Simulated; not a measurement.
Cf I, 98 electrons, occupied as [Rn] 5f10 6d1 7s1 (not the ground configuration). Calculated with a radial shooting solver on a logarithmic mesh with Libxc functionals: Dirac Kohn-Sham, LDA (Slater exchange, Perdew-Wang correlation), spin-unpolarised, spherical densities, finite nucleus; open shells fill j = l - 1/2 first; Fermi nuclear charge, rms radius 5.84 fm (estimated from 0.836 A^(1/3) + 0.57 fm).

Unscreened Slater integrals over Kohn-Sham orbitals (eV). Large and small components are both included. Empty in this configuration: 6d5/2.

integral           value
F0(6d3/2,6d3/2)   6.6870
F2(6d3/2,6d3/2)   3.1394
F0(6d3/2,5f7/2)   9.0564
F2(6d3/2,5f7/2)   2.3813
G3(6d3/2,5f7/2)   1.0290
G5(6d3/2,5f7/2)  0.74557
F0(6d3/2,7s1/2)   6.3608
G2(6d3/2,7s1/2)   2.7101
F0(6d3/2,5f5/2)   9.1054
F2(6d3/2,5f5/2)   2.2969
G1(6d3/2,5f5/2)   1.3474
G3(6d3/2,5f5/2)  0.93362
F0(6d3/2,6d5/2)   6.2012
F2(6d3/2,6d5/2)   2.8610
G2(6d3/2,6d5/2)   2.8476
G4(6d3/2,6d5/2)   1.7830
F0(5f7/2,5f7/2)   20.234
F2(5f7/2,5f7/2)   9.7482
F4(5f7/2,5f7/2)   6.2872
F6(5f7/2,5f7/2)   4.5911
F0(5f7/2,7s1/2)   7.9304
G3(5f7/2,7s1/2)  0.46098
F0(5f7/2,5f5/2)   20.665
F2(5f7/2,5f5/2)   9.9884
F4(5f7/2,5f5/2)   6.4518
G2(5f7/2,5f5/2)   9.9724
G4(5f7/2,5f5/2)   6.4438
G6(5f7/2,5f5/2)   4.7093
F0(5f7/2,6d5/2)   8.0340
F2(5f7/2,6d5/2)   1.8718
F4(5f7/2,6d5/2)  0.90191
G1(5f7/2,6d5/2)   1.1095
G3(5f7/2,6d5/2)  0.75276
G5(5f7/2,6d5/2)  0.54594
F0(7s1/2,7s1/2)   6.2099
F0(7s1/2,5f5/2)   7.9607
G3(7s1/2,5f5/2)  0.40983
F0(7s1/2,6d5/2)   5.9644
G2(7s1/2,6d5/2)   2.6380
F0(5f5/2,5f5/2)   21.117
F2(5f5/2,5f5/2)   10.252
F4(5f5/2,5f5/2)   6.6345
F0(5f5/2,6d5/2)   8.0699
F2(5f5/2,6d5/2)   1.7958
F4(5f5/2,6d5/2)  0.84603
G1(5f5/2,6d5/2)  0.96593
G3(5f5/2,6d5/2)  0.67482
G5(5f5/2,6d5/2)  0.49440
F0(6d5/2,6d5/2)   5.7946
F2(6d5/2,6d5/2)   2.6659
F4(6d5/2,6d5/2)   1.6620

The run behind this needed 0.33 s (wall time) on one thread (processor not recorded).
